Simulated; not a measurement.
An input meant for diphenyliodonium dicyanamide, `N#C[N-]C#N.c1ccc([I+]c2ccccc2)cc1` (charge 0, singlet).

```yaml
crystal:
  periodic: [false, false, false]
  atoms:
    - {symbol: N, position_ang: [-1.715623, 1.597752, -0.331055]}
    - {symbol: C, position_ang: [-1.009515, 1.317306, 0.588647]}
    - {symbol: N, position_ang: [-0.267497, 1.060206, 1.628922]}
    - {symbol: C, position_ang: [0.657523, 0.150914, 1.725740]}
    - {symbol: N, position_ang: [1.518728, -0.663621, 1.870398]}
    - {symbol: C, position_ang: [-2.971425, -2.561862, 1.567886]}
    - {symbol: C, position_ang: [-3.302169, -1.759681, 0.464605]}
    - {symbol: C, position_ang: [-2.308645, -1.344124, -0.436875]}
    - {symbol: C, position_ang: [-1.002416, -1.771670, -0.177357]}
    - {symbol: I, position_ang: [0.515455, -1.314086, -1.636896]}
    - {symbol: C, position_ang: [1.428097, 0.613009, -1.327819]}
    - {symbol: C, position_ang: [0.828924, 1.721617, -1.935410]}
    - {symbol: C, position_ang: [1.506413, 2.946811, -1.828222]}
    - {symbol: C, position_ang: [2.722446, 3.028791, -1.131240]}
    - {symbol: C, position_ang: [3.275387, 1.891794, -0.520016]}
    - {symbol: C, position_ang: [2.625378, 0.649491, -0.605931]}
    - {symbol: C, position_ang: [-0.621776, -2.552784, 0.919016]}
    - {symbol: C, position_ang: [-1.642369, -2.952641, 1.796832]}
    - {symbol: H, position_ang: [-3.759194, -2.872556, 2.270909]}
    - {symbol: H, position_ang: [-4.338482, -1.426578, 0.304920]}
    - {symbol: H, position_ang: [-2.545928, -0.662619, -1.263354]}
    - {symbol: H, position_ang: [-0.153565, 1.660592, -2.420275]}
    - {symbol: H, position_ang: [1.057423, 3.845053, -2.278077]}
    - {symbol: H, position_ang: [3.238221, 3.997564, -1.047593]}
    - {symbol: H, position_ang: [4.210938, 1.964243, 0.054748]}
    - {symbol: H, position_ang: [3.001666, -0.228278, -0.062624]}
    - {symbol: H, position_ang: [0.431718, -2.780246, 1.130576]}
    - {symbol: H, position_ang: [-1.379714, -3.554399, 2.679547]}
basis:
  gaussian: {orbitals: cc-pVTZ-PP}
hamiltonian: {xc: {name: SPW92}, pseudopotentials: {relativity: scalar}}
accuracy: high
scf: {omitted_lower_state_checks: [starts]}
output: {forces: true}
```

```sh
$ dft run in.yaml --threads 2 --pin off --events-out ev --progress --plain --max-ram 32768MiB --backend cuda --devices 0, --max-vram 18GiB
```

Shortened log:

```
Functional definition: SPW92
  name "SPW92"
  cite "Dirac, Proc. Camb. Phil. Soc. 26, 376 (1930) doi:10.1017/S0305004100016108"
  cite "Slater, Phys. Rev. 81, 385 (1951) doi:10.1103/PhysRev.81.385"
  cite "Perdew & Wang, Phys. Rev. B 45, 13244 (1992) doi:10.1103/PhysRevB.45.13244"
  exchange = slater_x
  correlation = pw_c
these checks for a lower state are left out or cut short: starts
Error: [file] the basis set cc-pVTZ-PP has no functions for N
```

In this input the basis set is misnamed or doesn't suit the job. The input was rejected before any iteration.

The calculation behind this (28 atoms in its input) lasted 2.1 s of wall time on one NVIDIA H100 GPU, with 2 threads of AMD EPYC 7R13. The host and GPU were shared, and the program was a development build.
